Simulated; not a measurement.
One change: `C[O][GeH]([CH3])[SeH]` becomes `[CH3][GeH]([OH])[SeH]`.

PBE0-D4/def2-TZVP geometries, multiplicity 1. Each molecule was computed in one conformer, which needn't be the lowest.

Scalar relativity is left out up to krypton.

```csv
property,`C[O][GeH]([CH3])[SeH]`
size of the dipole moment (PBE/def2-TZVPP) / D,2.04
HOMO energy (B3LYP/def2-TZVPP) / eV,-6.79
HOMO energy (PBE0/def2-TZVPP) / eV,-7.05
LUMO energy (PBE0/def2-TZVPP) / eV,0.07
HOMO energy (PBE/def2-TZVPP) / eV,-5.87
size of the dipole moment (ωB97M-V/def2-TZVPP) / D,2.10
```

(1) What does the change do to each property? (Best estimate.)

Answers

(1) Computed: 
| property | `[CH3][GeH]([OH])[SeH]` | shift |
| --- | --- | --- |
| size of the dipole moment (PBE/def2-TZVPP) / D | 0.67 | -1.37 |
| HOMO energy (B3LYP/def2-TZVPP) / eV | -6.80 | -0.01 |
| HOMO energy (PBE0/def2-TZVPP) / eV | -7.04 | 0.01 |
| LUMO energy (PBE0/def2-TZVPP) / eV | 0.07 | 0.00 |
| HOMO energy (PBE/def2-TZVPP) / eV | -5.87 | 0.00 |
| size of the dipole moment (ωB97M-V/def2-TZVPP) / D | 0.68 | -1.42 |

Dipoles are sizes alone; their direction can turn.

B3LYP here is the variant with VWN-RPA as its local correlation; programs differ in this.

Spin–orbit coupling is left out; it splits and shifts lone-pair levels of the heavy atoms by tenths of an eV.

Positive LUMOs are unbound, so they and the gaps depend on the basis.

Wall-clock times of runs on species here (10 to 13 atoms): PBE0-D4/def2-TZVPP single point (2 runs), 4 to 15 s each on 2 to 4 threads, plus one NVIDIA H100 GPU for one of the runs; PBE0-D4/def2-TZVP relaxation (2 runs), 52 to 87 s each on 2 to 4 threads, plus one NVIDIA H100 GPU for one of the runs. They ran on AMD EPYC 7R13 or Arm Neoverse V2. The hosts and some GPUs were shared, so the times are rough. The program was a development build.
